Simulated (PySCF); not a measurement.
## ThO(NH) at several levels of theory

Computed with PySCF 2.14.0 (density fitting, no spin-orbit coupling) at the geometry relaxed with r2SCAN:

```xyz
4
ThO(NH) (singlet)
Th   -0.7210   -0.0011    0.0028
O     0.6012    0.0009    1.3633
N     0.0169    0.0000   -1.8490
H     0.6143    0.0010   -2.6784
```

| level | basis | state | HOMO (eV) | gap (eV) | charge on Th1 (e) | population of f-type functions on Th1 (core shells left out) | dipole about the centre of mass (D) | largest force component (eV/Å) |
| --- | --- | --- | --- | --- | --- | --- | --- | --- |
| r2SCAN | Th Stuttgart RSC 1997 with ECP60, O def2-SVP, N def2-SVP, H def2-SVP | singlet | -4.81 | 2.54 | 0.89 | 0.97 | 5.95 | 0.02 |
| TPSS | the same | singlet | -4.66 | 2.12 | 0.82 | 0.98 | 5.75 | 0.28 |
| r2SCAN | Th Stuttgart RSC 1997 with ECP60, O def2-TZVP, N def2-TZVP, H def2-TZVP | singlet | -4.77 | 2.50 | 1.32 | 0.87 | 5.96 | 0.22 |
| r2SCAN | Th cc-pVDZ-X2C, O x2c-SVPall, N x2c-SVPall, H x2c-SVPall | singlet | -4.73 | 2.47 | 0.68 | 1.01 | 5.93 | 0.18 |

Charges are Mulliken's, which hang on the basis. The relaxation used the grid (50, 194), these runs (75, 302) or, all-electron (x2c bases, spin-free X2C Hamiltonian), (99, 590).

Q: A further run in the first row's basis gives HOMO (eV) -5.83, gap (eV) 3.71, charge on Th1 (e) 0.91, population of f-type functions on Th1 (core shells left out) 0.93, dipole about the centre of mass (D) 6.15, largest force component (eV/Å) 0.45. Which level was it?
A. PBE0
B. revPBE
C. BP86

A: A. The others give HOMO -4.60 eV (revPBE); -4.76 eV (BP86).

In the first row's basis the gap widens with exact exchange: 1.9 to 2.5 eV for revPBE, BP86, TPSS, r2SCAN (none); 3.7 eV for PBE0 (a fixed share).

No frequency check is given that shows the relaxed geometry to be a minimum.

Timing: 7 timed runs behind this (inputs of 4 atoms) took 8.6 to 79 s of wall time each (median 16 s), on 2 threads of Intel Xeon Platinum 8375C (Ice Lake). The hosts were shared with other jobs, which can slow a run.
